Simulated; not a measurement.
Program: an electronic-structure code.

The input (input.yaml):

```yaml
crystal:
  periodic: [false, false, false]
  atoms:
    - { symbol: B, position_ang: [-0.848867, -0.155654, -0.177783] }
    - { symbol: Si, position_ang: [1.01469, -0.974527, 0.030277] }
    - { symbol: O, position_ang: [-1.000259, 1.20842, -0.026222] }
    - { symbol: O, position_ang: [-1.98345, -0.869082, -0.459514] }
    - { symbol: H, position_ang: [0.4538, 2.181451, 0.399717] }
    - { symbol: Cl, position_ang: [1.666006, 2.602588, 0.701479] }
    - { symbol: H, position_ang: [1.989546, -0.419838, -0.970487] }
    - { symbol: H, position_ang: [1.560056, -0.78441, 1.418186] }
    - { symbol: H, position_ang: [0.893094, -2.46265, -0.21737] }
    - { symbol: H, position_ang: [-1.928943, 1.496445, -0.1416] }
    - { symbol: H, position_ang: [-1.815674, -1.822942, -0.556683] }
basis:
  gaussian: { orbitals: def2-SVP }
hamiltonian:
  xc: pbe
  dispersion: d4
neb:
  order_check: false
  images: 8
  f_tol: 0.03
  max_iterations: 8
  climbing: false
  final_atoms:
    - { symbol: B, position_ang: [-1.47020272, 0.84160456, -0.13689255] }
    - { symbol: Si, position_ang: [1.91754399, -0.74467738, 0.22891944] }
    - { symbol: O, position_ang: [-0.60729215, 0.72145809, -1.18367346] }
    - { symbol: O, position_ang: [-2.46119624, -0.07591495, 0.06493189] }
    - { symbol: H, position_ang: [1.27401571, 0.18139103, 1.21915208] }
    - { symbol: Cl, position_ang: [-1.25762017, 2.23483014, 0.95829465] }
    - { symbol: H, position_ang: [2.45763182, 0.03016587, -0.93706241] }
    - { symbol: H, position_ang: [3.04509809, -1.48395707, 0.89718451] }
    - { symbol: H, position_ang: [0.91195363, -1.75505722, -0.25331271] }
    - { symbol: H, position_ang: [-0.81054682, -0.07638107, -1.70800714] }
    - { symbol: H, position_ang: [-2.99938615, 0.12633902, 0.85046569] }
  initial_path:
    images:
      - { positions_ang: [[-0.848867, -0.155654, -0.177783], [1.01469, -0.974527, 0.030277], [-1.000259, 1.20842, -0.026222], [-1.98345, -0.869082, -0.459514], [0.4538, 2.181451, 0.399717], [1.666006, 2.602588, 0.701479], [1.989546, -0.419838, -0.970487], [1.560056, -0.78441, 1.418186], [0.893094, -2.46265, -0.21737], [-1.928943, 1.496445, -0.1416], [-1.815674, -1.822942, -0.556683]] }
      - { positions_ang: [[-0.80422794, -0.03316308, -0.13286467], [1.07642276, -0.93472992, -0.00723138], [-0.89298967, 1.12056735, -0.30187491], [-1.92753209, -0.74592858, -0.258848], [0.43895494, 1.82443129, 0.48025502], [1.21679478, 2.476754, 0.86146868], [2.03819061, -0.3403821, -0.97641626], [1.65073407, -0.92178199, 1.32739992], [0.83220686, -2.32781784, -0.36498827], [-1.79392342, 1.38013573, -0.50087807], [-1.83463191, -1.49828386, -0.12602204]] }
      - { positions_ang: [[-0.75958889, 0.08932784, -0.08794635], [1.13815552, -0.89493283, -0.04473977], [-0.78572033, 1.0327147, -0.57752782], [-1.87161418, -0.62277516, -0.058182], [0.42410987, 1.46741157, 0.56079303], [0.76758356, 2.35092, 1.02145836], [2.08683522, -0.26092621, -0.98234552], [1.74141213, -1.05915399, 1.23661383], [0.77131973, -2.19298567, -0.51260655], [-1.65890383, 1.26382646, -0.86015614], [-1.85358981, -1.17362572, 0.30463891]] }
      - { positions_ang: [[-0.71494983, 0.21181876, -0.04302802], [1.19988829, -0.85513575, -0.08224815], [-0.678451, 0.94486205, -0.85318073], [-1.81569626, -0.49962174, 0.14248401], [0.40926481, 1.11039186, 0.64133105], [0.31837234, 2.225086, 1.18144804], [2.13547983, -0.18147031, -0.98827478], [1.8320902, -1.19652598, 1.14582775], [0.71043259, -2.05815351, -0.66022482], [-1.52388425, 1.14751718, -1.21943421], [-1.87254772, -0.84896758, 0.73529987]] }
      - { positions_ang: [[-0.67031077, 0.33430968, 0.0018903], [1.26162105, -0.81533866, -0.11975654], [-0.57118166, 0.8570094, -1.12883364], [-1.75977835, -0.37646831, 0.34315001], [0.39441974, 0.75337215, 0.72186906], [-0.13083888, 2.099252, 1.34143771], [2.18412444, -0.10201441, -0.99420403], [1.92276827, -1.33389797, 1.05504167], [0.64954545, -1.92332135, -0.8078431], [-1.38886467, 1.03120791, -1.57871228], [-1.89150563, -0.52430944, 1.16596083]] }
      - { positions_ang: [[-0.73934808, 0.44511619, 0.00643369], [1.36193816, -0.78979982, -0.09768515], [-0.52751868, 0.80290253, -1.25743936], [-1.81286127, -0.28833864, 0.40142178], [0.48555482, 0.53114326, 0.81291741], [-0.45568623, 2.05839002, 1.36997279], [2.23613398, -0.05201398, -0.99049019], [2.08777294, -1.41162543, 0.99715261], [0.65164097, -1.84469993, -0.81183673], [-1.26459842, 0.85644946, -1.75275752], [-2.0230292, -0.30772266, 1.32231068]] }
      - { positions_ang: [[-0.92206174, 0.54423828, -0.02939787], [1.50083962, -0.77851921, -0.016034], [-0.54746205, 0.78254142, -1.23899789], [-1.97494501, -0.23523272, 0.31729931], [0.68267004, 0.4437052, 0.91447608], [-0.65616971, 2.10250005, 1.26705325], [2.29150844, -0.03146902, -0.97713324], [2.32710423, -1.42970834, 0.97216059], [0.71671913, -1.82228925, -0.67220573], [-1.15108552, 0.62324183, -1.74156992], [-2.26711843, -0.19920724, 1.20434943]] }
      - { positions_ang: [[-1.1047754, 0.64336038, -0.06522943], [1.63974108, -0.7672386, 0.06561714], [-0.56740541, 0.76218031, -1.22055641], [-2.13702875, -0.1821268, 0.23317683], [0.87978527, 0.35626714, 1.01603475], [-0.8566532, 2.14661008, 1.16413372], [2.3468829, -0.01092406, -0.9637763], [2.56643551, -1.44779125, 0.94716856], [0.7817973, -1.79987858, -0.53257472], [-1.03757262, 0.39003419, -1.73038233], [-2.51120767, -0.09069182, 1.08638819]] }
      - { positions_ang: [[-1.28748906, 0.74248247, -0.10106099], [1.77864253, -0.75595799, 0.14726829], [-0.58734878, 0.7418192, -1.20211494], [-2.2991125, -0.12902087, 0.14905436], [1.07690049, 0.26882909, 1.11759342], [-1.05713668, 2.19072011, 1.06121418], [2.40225736, 0.00962091, -0.95041935], [2.8057668, -1.46587416, 0.92217653], [0.84687546, -1.7774679, -0.39294372], [-0.92405972, 0.15682656, -1.71919473], [-2.75529691, 0.0178236, 0.96842694]] }
      - { positions_ang: [[-1.47020272, 0.84160456, -0.13689255], [1.91754399, -0.74467738, 0.22891944], [-0.60729215, 0.72145809, -1.18367346], [-2.46119624, -0.07591495, 0.06493189], [1.27401571, 0.18139103, 1.21915208], [-1.25762017, 2.23483014, 0.95829465], [2.45763182, 0.03016587, -0.93706241], [3.04509809, -1.48395707, 0.89718451], [0.91195363, -1.75505722, -0.25331271], [-0.81054682, -0.07638107, -1.70800714], [-2.99938615, 0.12633902, 0.85046569]] }
  n_images: 5
```

Run as:

```bash
$ dft run input.yaml --threads 2 --pin off --max-ram 3072MiB --backend cpu --events-out ev --progress --plain --runs-dir out
```

Problem. What does the program answer?

Solution. The program refused the input.

```
Error: YAML parse error: error: line 50 column 3: unknown field `n_images`, expected one of images, spring, climbing, order_check, relax_end_points, f_tol, exx_force_gate, max_iterations, max_displacement, density_extrapolation, optimiser, initial_path, freeze_fraction, magnetization_jump, magnetization_bend, levels_near_fermi, parallel_images, constraints, final_atoms
  --> <input>:50:3
   |
48 |       - { positions_ang: [[-1.28748906, 0.74248247, -0.10106099], […
49 |       - { positions_ang: [[-1.47020272, 0.84160456, -0.13689255], […
50 |   n_images: 5
   |   ^ unknown field `n_images`, expected one of images, spring, climbing, order_check, relax_end_points, f_tol, exx_force_gate, max_iterations, max_displacement, density_extrapolation, optimiser, initial_path, freeze_fraction, magnetization_jump, magnetization_bend, levels_near_fermi, parallel_images, constraints, final_atoms
```

Time and hardware: the PBE-D4/def2-SVP path search behind this (11 atoms in its input) lasted 0.03 s of wall time on 2 threads of AMD EPYC 9R14 (Zen 4). The host was shared with other jobs. The program was a development build.
